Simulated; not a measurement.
Consider the ligand exchange at a Ge–N bond: `[GeH3][N]1C=C1` + ethanol → `CC[O][GeH3]` + `C1=CN1`.

Gas-phase electronic energies from the program, PBE0-D4/def2-TZVP geometries. CCSD(T)/CBS adds triple-zeta CCSD(T) − MP2 to the extrapolated MP2 energy (def2 sets, frozen cores). DFT in def2-TZVPP. For Ge outer-core shells are correlated without core-valence functions, which leaves a few kJ/mol of doubt a bond. Scalar relativity is left out up to krypton. One conformer a species, not always the lowest.

`[GeH3][N]1C=C1`:

Z-matrix (Å, degrees):
```
Ge
N 1 1.882
H 1 1.538 2 107.7
H 1 1.548 2 111.2 3 -120.8
H 1 1.538 2 107.7 3 118.4
C 2 1.504 1 116.4 3 92.8
C 2 1.504 1 116.4 3 149.0
H 6 1.074 2 138.2 1 -81.2
H 7 1.074 2 138.2 1 81.2
```

`CCO`:

Z-matrix (Å, degrees):
```
C
C 1 1.513
H 1 1.092 2 110.6
H 1 1.093 2 110.8 3 120.4
H 1 1.095 2 111.1 3 -120.1
O 2 1.413 1 112.9 3 56.8
H 2 1.099 1 110.2 3 -178.8
H 2 1.093 1 110.3 3 -60.9
H 6 0.961 2 108.2 1 58.8
```

`CC[O][GeH3]`:

Z-matrix (Å, degrees):
```
C
C 1 1.509
H 1 1.092 2 110.4
H 1 1.093 2 110.6 3 120.2
H 1 1.092 2 110.4 3 -119.7
O 2 1.412 1 109.0 3 59.8
H 2 1.101 1 109.9 3 -61.5
H 2 1.101 1 109.9 3 -178.9
Ge 6 1.779 2 118.0 1 179.7
H 9 1.542 6 109.0 2 -60.0
H 9 1.542 6 109.1 2 59.8
H 9 1.531 6 105.0 2 179.9
```

`C1=CN1`:

Cartesian coordinates in Å:
```
C -0.372 0.488 0.424
C 0.741 0.083 -0.029
N -0.373 -0.924 -0.089
H -1.041 1.148 0.945
H 1.799 0.113 -0.212
H -0.754 -0.908 -1.039
```

```json
{"level": "ωB97X-V", "ΔE (eV)": "-0.44"}
{"level": "r2SCANh", "ΔE (eV)": "-0.40"}
```

Task: What does CCSD(T)/CBS give? (An estimate is asked.)

Result: The calculation gave: -0.39 eV. The listed levels differ from it by -0.05, -0.01 eV.

Largest T1 diagnostic among the species: 0.013.

Leaving LDA and LC-ωPBE aside and taking each functional with its dispersion term where it has one, the values, not all of them listed here, spread over 0.11 eV, from BHLYP-D4 to revPBE-D4. At CCSD(T), def2-SVP lies −0.10 eV from the extrapolated value and def2-TZVPP −0.03 eV. From BLYP to BHLYP (50 % exact exchange), in def2-TZVPP and without D4, ΔE moves by −0.08 eV.

CCSD(T)/CBS has its own doubt, a few kJ/mol and more with outer-core shells, so smaller differences from it don't rank the levels.

Wall-clock times of runs on species here (6 to 12 atoms): revPBE-D4/def2-TZVPP single point (4 runs), 0.75 to 2.3 s each; PBE0-D4/def2-TZVPP single point (4 runs), 0.85 to 3.3 s each; LC-wPBE/def2-TZVPP single point (3 runs), 0.9 to 2.9 s each; CCSD(T)/def2-SVP single point (4 runs), 0.5 to 9.5 s each; PBE0-D4/def2-TZVP relaxation (4 runs), 6 to 22 s each; PBE0-D4/def2-TZVP vibrational analysis (4 runs), 23 s to 2.9 min each. They ran on 2 to 4 threads of Arm Neoverse V1 or Arm Neoverse V2 (where recorded). Some hosts were shared, and the program was a development build.
